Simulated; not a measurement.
# Molecular dynamics, step by step

C$_{2}$H$_{8}$AlN, singlet, PBE-D4/def2-SVP. Settings (timestep in fs, temperature in K; T counts 30 degrees of freedom):

```yaml
hamiltonian: {xc: pbe, dispersion: d4}
md: {n_steps: 30, timestep: 0.5, temperature: 700, ensemble: nve, seed: 194, initial_velocities: maxwell_boltzmann}
```

Start, the saddle point found with PBE0-D4 in triple zeta (not stationary at another level):

Al1  (-1.157, 0.192, 0.877)
N2  (0.539, -0.528, 0.268)
C3  (0.590, -1.261, -0.990)
C4  (-0.448, 1.878, 0.582)
H5  (0.450, 0.713, 0.041)
H6  (-2.410, -0.778, 0.868)
H7  (1.265, -0.831, 0.905)
H8  (-0.072, -0.770, -1.712)
H9  (1.597, -1.260, -1.417)
H10  (0.255, -2.296, -0.887)
H11  (-1.009, 2.756, 0.262)
H12  (0.402, 2.184, 1.202)
(Å)

```tsv
step	time (fs)	potential energy less the start (meV)	kinetic energy (meV)	T (K)
0	0.00	0.0	904.8	700
2	1.00	66.4	839.7	650
4	2.00	195.9	712.1	551
6	3.00	287.7	620.3	480
8	4.00	332.7	574.6	444
10	5.00	370.9	536.1	415
12	6.00	423.1	483.9	374
14	7.00	482.5	425.2	329
16	8.00	507.3	401.4	311
18	9.00	437.4	471.0	364
20	10.00	292.4	613.8	475
22	11.00	196.7	708.2	548
24	12.00	222.4	683.7	529
26	13.00	297.8	609.9	472
28	14.00	324.8	583.2	451
30	15.00	282.1	625.2	484
```

Step 26, positions (Å) and forces (eV/Å):

```csv
atom,x,y,z,Fx,Fy,Fz
Al1,-1.118,0.200,0.879,-1.454,1.932,0.648
N2,0.454,-0.537,0.204,2.184,-1.492,0.774
C3,0.624,-1.343,-0.995,1.929,0.389,0.388
C4,-0.491,2.001,0.612,1.302,-1.733,1.353
H5,0.583,0.487,-0.009,0.843,0.727,-0.213
H6,-2.226,-0.889,0.753,-0.614,-0.382,-0.103
H7,1.129,-0.889,0.950,-0.661,0.621,-0.896
H8,0.061,-1.000,-1.830,-0.982,0.863,-1.008
H9,1.708,-1.315,-1.292,-0.437,-0.302,-0.051
H10,0.304,-2.338,-0.800,-0.280,-1.571,0.221
H11,-1.201,2.790,0.675,-1.146,1.337,-0.014
H12,0.364,2.290,1.353,-0.683,-0.388,-1.100
```

Last step (30):

```xyz
12
angstrom
Al -1.1207 0.2070 0.8820
N 0.4594 -0.5363 0.2029
C 0.6329 -1.3669 -1.0065
C -0.5019 2.0080 0.6210
H 0.6373 0.4235 -0.0270
H -2.2046 -0.8927 0.7301
H 1.0857 -0.8385 0.9872
H 0.0751 -1.0283 -1.8841
H 1.7275 -1.3017 -1.3220
H 0.2677 -2.3699 -0.8038
H -1.2333 2.8368 0.7315
H 0.3801 2.3214 1.3562
```

Hardware: 4 CPU threads of an Intel Xeon, shared host. Wall time about 62 s.
